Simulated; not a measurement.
Values are calculated unless marked as measured or tabulated.
Q: Am68+, 27 electrons, occupied as [Ar] 3d9 (the NIST ground configuration). Level of theory: Dirac Kohn-Sham, LDA (Slater exchange, Perdew-Wang correlation), spin-unpolarised, spherical densities, finite nucleus; open shells fill j = l - 1/2 first; Fermi nuclear charge, rms radius 5.9048 fm (a radial shooting solver on a logarithmic mesh with Libxc functionals). Some entries of the table are withheld. Estimate them.

orbital,occ.,eigenvalue (hartree),<1/r> (bohr^-1),<r^2> (bohr^2)
1s1/2,2,-4766.221,129.7,0.0002393
2s1/2,2,-1037.133,(1),0.003484
2p1/2,2,-1009.505,(2),0.002376
2p3/2,4,-843.3308,(3),0.003519
3s1/2,2,-378.9800,12.35,0.02159
3p1/2,2,(4),(5),(6)
3p3/2,4,(7),(8),(9)
3d3/2,4,(10),9.635,0.01805
3d5/2,5,(11),9.147,0.01943
4s1/2,0,-191.5970,6.102,0.08068
4p1/2,0,-186.2657,6.037,0.07755
4p3/2,0,-171.2939,5.130,0.09211

A: 
(1) 2s1/2 <1/r> (bohr^-1): 33.15
(2) 2p1/2 <1/r> (bohr^-1): 33.15
(3) 2p3/2 <1/r> (bohr^-1): 23.73
(4) 3p1/2 eigenvalue (hartree): -366.8084
(5) 3p1/2 <1/r> (bohr^-1): 12.27
(6) 3p1/2 <r^2> (bohr^2): 0.01919
(7) 3p3/2 eigenvalue (hartree): -325.8750
(8) 3p3/2 <1/r> (bohr^-1): 9.764
(9) 3p3/2 <r^2> (bohr^2): 0.02450
(10) 3d3/2 eigenvalue (hartree): -307.4202
(11) 3d5/2 eigenvalue (hartree): -299.0383

Time and hardware: the run behind this needed 0.05 s of wall time on one thread (processor not recorded).
